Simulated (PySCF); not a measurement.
What does the PBE0-D3(BJ)/def2-SVP structure of Cu(py)H, `[H][Cu]<-[n]1ccccc1` look like in three dimensions? (Singlet state.)

```xyz
13
C5H6CuN angstrom
Cu    -0.0187    0.0026   -2.8769
N     -0.0014   -0.0034   -0.9302
C      0.7872   -0.8494   -0.2528
C      0.8258   -0.8852    1.1359
C      0.0154   -0.0080    1.8522
C     -0.8041    0.8711    1.1485
C     -0.7820    0.8401   -0.2407
H      1.4069   -1.5195   -0.8536
H      1.4849   -1.5931    1.6420
H      0.0222   -0.0096    2.9444
H     -1.4569    1.5770    1.6649
H     -1.4089    1.5125   -0.8320
H     -0.0399    0.0128   -4.3796
```

Any rigid rotation of these coordinates is as good. Atoms count from 1 in this order. N2 (nitrogen bonded to 2 C and Cu) is planar (angles 120.8°, 120.5° and 118.7°, sum 360.0°, 0.00 Å off the plane of its three neighbours). All 4 C–C bonds measure 1.390 to 1.393 Å. The 7 heavy atoms lie in one plane (0.001 Å rms).

Bonds between heavy atoms (Å): Cu1–N2 1.947, N2–C3 1.340, N2–C7 1.340, C3–C4 1.390, C4–C5 1.393, C5–C6 1.393, C6–C7 1.390.

Computed, not measured: PySCF, PBE0-D3(BJ)/def2-SVP geometry optimisation, gas phase.

Point group: C2v (every atom within 0.08 Å of its image). No frequency check. Torsions: Cu1–N2–C3–C4 180°, Cu1–N2–C7–C6 180°, N2–C3–C4–C5 0°, C3–C4–C5–C6 0°, C4–C5–C6–C7 0°.

Time: 1.7 min of wall time; peak memory 0.58 GiB. Hardware: Arm Neoverse V1, one thread, on a shared host. This is the geometry optimisation.
